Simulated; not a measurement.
Species: Ts. Configuration: [Rn] 5f14 6d10 7s2 7p5 (a chosen configuration; the ground configuration is not known). Calculated with a radial shooting solver on a logarithmic mesh with Libxc functionals: Dirac Kohn-Sham, LDA (Slater exchange, Perdew-Zunger correlation), spin-unpolarised, spherical densities, finite nucleus; open shells fill j = l - 1/2 first; Fermi nuclear charge, rms radius 6.13 fm (estimated from 0.836 A^(1/3) + 0.57 fm).

Normalised radial functions P(r) = r R(r) (large component), r in bohr:

r	5f7/2	7s1/2
0.001546	0.0000	0.0876
0.002518	0.0000	0.0929
0.00407	0.0000	0.0823
0.006577	0.0001	0.0440
0.01063	0.0008	-0.0280
0.01718	0.0046	-0.1084
0.02776	0.0227	-0.1128
0.04486	0.0955	0.0405
0.07308	0.3184	0.1755
0.1181	0.7007	-0.0753
0.1909	0.7536	-0.1874
0.3084	-0.2475	0.3007
0.4985	-1.3591	-0.1271
0.8056	-1.0388	-0.3527
1.302	-0.2726	0.6597
2.121	-0.0207	0.7472
3.427	-0.0003	0.2159
5.539	0.0000	0.0170
8.951	0.0000	0.0002

5f7/2: eigenvalue -132.77 eV, 1 radial node at r = 0.283 bohr, <r> = 0.635 bohr, 90 % of the charge inside 0.946 bohr. 7s1/2: eigenvalue -23.701 eV, 6 radial nodes at r = 0.00902, 0.0408, 0.107, 0.231, 0.464, 0.966 bohr, <r> = 1.89 bohr, 90 % of the charge inside 2.71 bohr.

Timing: the run behind this took 0.29 s of wall time on one thread (processor not recorded).
